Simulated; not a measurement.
Reaction (ligand exchange at the Si–C bond): `O[SiH](Cl)CF` + H₂S → `O[SiH](S)Cl` + fluoromethane

Calculated with an electronic-structure code (gas phase, PBE0-D4/def2-TZVP geometries, no zero-point term in ΔE). CCSD(T)/CBS adds triple-zeta CCSD(T) − MP2 to the extrapolated MP2 energy (def2 sets, frozen cores). This one scheme is used for every species. DFT in def2-TZVPP. B3LYP here is the variant with VWN-RPA as its local correlation; programs differ in this. One conformer a species, not always the lowest.

| level | ΔE (kJ/mol) |
| --- | --- |
| PBE-D4 | -79.4 |
| B3LYP-D4 | -77.5 |
| ωB97M-V | -76.0 |
| SCS-MP2/def2-TZVPP | -80.5 |

Question: What does CCSD(T)/CBS give? (Best estimate.)

Answer: the program gave: -79.9 kJ/mol. The listed levels differ from it by 0.5, 2.4, 3.9, -0.6 kJ/mol.

Largest T1 diagnostic among the species: 0.011.

CCSD(T)/CBS has its own doubt, a few kJ/mol and more with outer-core shells, so smaller differences from it don't rank the levels.

Wall times of runs on species here (3 to 9 atoms): PBE-D4/def2-TZVPP single point (4 runs), 0.2 to 3.1 s each; CCSD(T)/def2-TZVPP single point (4 runs), 0.3 s to 2.2 min each. They ran on 2 to 4 threads of Arm Neoverse V1 (where recorded). Some hosts were shared, and the program was a development build.
